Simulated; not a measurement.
A set of 12 reactions (ligand exchange), with CCSD(T)/CBS values in kJ/mol:

| reaction | ΔE |
| --- | --- |
| `CS[SiH2][SeH]` + `BO` → `BO[SiH2]SC` + H₂Se | -23.1 |
| `C[SiH2]CCCl` + `C#CSS` → `C#CSS[SiH2]C` + `CCCl` | -72.6 |
| `N[SiH]([AlH2])[SiH3]` + `CCB(O)S` → `CCB(S)O[SiH3]` + `N[SiH2][AlH2]` | -86.8 |
| `C[BH][SbH2]` + CH₃OH → `CBOC` + `[SbH3]` | -138.1 |
| `NB[SeH]` + `OPO` → `OP(O)[SeH]` + `BN` | 33.4 |
| `BNB(C)N` + H₂S → `BS` + `CB(N)N` | 34.2 |
| `[CH3][AlH][O][SiH2][SiH3]` + `BNCC` → `BN([SiH3])CC` + `[CH3][AlH][O][SiH3]` | -39.3 |
| `[BH2][AlH][CH2][SiH3]` + `CCO` → `BOCC` + `[AlH2][CH2][SiH3]` | -181.8 |
| `C[SiH2]N[SiH2]O` + `[NH2][GaH][OH]` → `[NH2][GaH][O][SiH2]O` + `C[SiH2]N` | -55.7 |
| `[CH3][ZnH]` + `NCF` → `FC[NH][ZnH]` + CH₄ | -42.9 |
| `CCOB(F)Cl` + `OC(F)(F)F` → `FB(Cl)OC(F)(F)F` + `CCO` | 39.7 |
| `C/C=N\C[TeH]` + `N[AsH2]` → `N[AsH][TeH]` + `C/C=N/C` | -106.8 |

Gas-phase electronic energies from the program, PBE0-D4/def2-TZVP geometries. CCSD(T)/CBS is the MP2 limit (def2-TZVPP, def2-QZVPP) plus CCSD(T) − MP2 in def2-TZVPP, frozen cores. This one scheme is used for every species. Double bonds are as drawn, so ΔE can hold a change between cis and trans. DFT in def2-TZVPP. B3LYP here is the variant with VWN-RPA as its local correlation; programs differ in this. Elements past krypton have def2 core potentials. For As, Ga, Sb, Se, Te outer-core shells are correlated without core-valence functions, which leaves a few kJ/mol of doubt a bond. Scalar relativity is left out up to krypton. Each species was taken in one conformer, which may not be the lowest.

Task: Give the mean, mean absolute and largest difference (level minus CCSD(T)/CBS, kJ/mol) for: PBE-D4, r2SCAN-D4, PBE0-D4, B3LYP-D4, ωB97X-V, ωB97M-V, r2SCAN, B3LYP, CCSD(T)/def2-TZVPP, HF/def2-QZVPP, SCS-MP2/def2-QZVPP, HF/CBS(def2), MP2/CBS(def2), CCSD/CBS(def2). (An estimate is asked.)

Result: The calculation gave: 
```
             level  mean  mean absolute  largest
            PBE-D4   4.3            9.5     28.8
         r2SCAN-D4  -1.3            5.1     11.2
           PBE0-D4   3.3            6.8     19.4
          B3LYP-D4  -3.1            4.4    -11.9
           ωB97X-V  -0.5            2.5     -8.8
           ωB97M-V  -1.9            3.2    -11.1
            r2SCAN  -1.3            5.4     11.3
             B3LYP  -3.3            5.7    -15.5
CCSD(T)/def2-TZVPP  -0.1            2.6     -6.9
     HF/def2-QZVPP  -8.9           11.1    -30.1
SCS-MP2/def2-QZVPP  -3.5            4.2    -12.8
      HF/CBS(def2)  -9.0           11.2    -30.4
     MP2/CBS(def2)  -1.9            4.0     -9.9
    CCSD/CBS(def2)  -0.4            1.7     -4.2
```

The largest T1 diagnostic in the set is 0.015, for `BS` (customary mark 0.02).

CCSD(T)/CBS is a level of theory with its own doubt, and the functionals carry their triple-zeta basis error, so these figures describe this set and don't rank the functionals.

Wall-clock times of runs on species here (3 to 15 atoms): PBE0-D4/def2-TZVPP single point (47 runs), 0.25 to 21 s each on 2 to 4 threads, plus one NVIDIA H100 GPU for 3 of the runs; B3LYP-D4/def2-TZVPP single point (47 runs), 0.25 to 28 s each on 2 to 4 threads, plus one NVIDIA H100 GPU for 3 of the runs; wB97X-V/def2-TZVPP single point (47 runs), 0.45 to 32 s each on 2 to 4 threads, plus one NVIDIA H100 GPU for 3 of the runs; CCSD(T)/def2-QZVPP single point (8 runs), 4.8 to 87 s each on 2 threads; PBE0-D4/def2-TZVP relaxation (47 runs), 0.6 s to 2.8 min each on 2 to 4 threads, plus one NVIDIA H100 GPU for 4 of the runs; PBE0-D4/def2-TZVP vibrational analysis (36 runs), 1.7 s to 7.2 min each on 2 to 4 threads, plus one NVIDIA H100 GPU for one of the runs. They ran on various AMD EPYC, Arm Neoverse and Intel Xeon processors (where recorded). Some hosts and some GPUs were shared, so the times are rough. The program was a development build.
